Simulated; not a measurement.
Results of a calculation; reference values are marked as such.
Minus the highest occupied eigenvalue as an estimate of the ionisation energy, Ba40+ to Ba55+. The LB94 potential has the -1/r tail that LDA and GGA lack but no energy functional. Code: a radial shooting solver on a logarithmic mesh with Libxc functionals. Model: Dirac Kohn-Sham, LB94 model potential, spin-unpolarised, spherical densities, finite nucleus; open shells fill j = l - 1/2 first; Fermi nuclear charge, rms radius 4.8378 fm.

species,configuration,HOMO,-e(HOMO) (eV),<r> (bohr),"IE, NIST (eV)",kind
Ba40+,[Ne] 3s2 3p4,3p3/2,2988.2,0.260,2994,theory
Ba41+,[Ne] 3s2 3p3,3p3/2,3078.5,0.258,3081,theory
Ba42+,[Ne] 3s2 3p2,3p1/2,3270.6,0.248,3266,theory
Ba43+,[Ne] 3s2 3p1,3p1/2,3365.5,0.246,3363,theory
Ba44+,[Ne] 3s2,3s1/2,3562.0,0.258,3546,theory
Ba45+,[Ne] 3s1,3s1/2,3653.1,0.257,3640,theory
Ba46+,[Ne],2p3/2,8295.8,0.0957,8326,theory
Ba47+,[He] 2s2 2p5,2p3/2,8541.3,0.0949,8565,theory
Ba48+,[He] 2s2 2p4,2p3/2,8789.2,0.0941,8831,theory
Ba49+,[He] 2s2 2p3,2p3/2,9039.1,0.0934,9077,theory
Ba50+,[He] 2s2 2p2,2p1/2,9722.3,0.0871,9739,theory
Ba51+,[He] 2s2 2p1,2p1/2,9990.4,0.0864,10023,theory
Ba52+,[He] 2s2,2s1/2,10384.1,0.103,10376,theory
Ba53+,[He] 2s1,2s1/2,10605.7,0.103,10616.4,theory
Ba54+,[He],1s1/2,43471,0.0254,43485.4,theory
Ba55+,1s1,1s1/2,44359,0.0253,44561.6,theory

Reference values: NIST Atomic Spectra Database (exp. = measured, semi-emp. = semi-empirical, theory = theoretical value adopted there). Spin polarisation and multiplet splitting are left out.

Beside tabulated values, note that spin-unpolarised runs miss the spin-polarisation part of the exchange energy of open shells.

Time and hardware: 16 timed runs behind this took 0.01 to 0.05 s of wall time each (median 0.03 s), on one thread (processor not recorded).
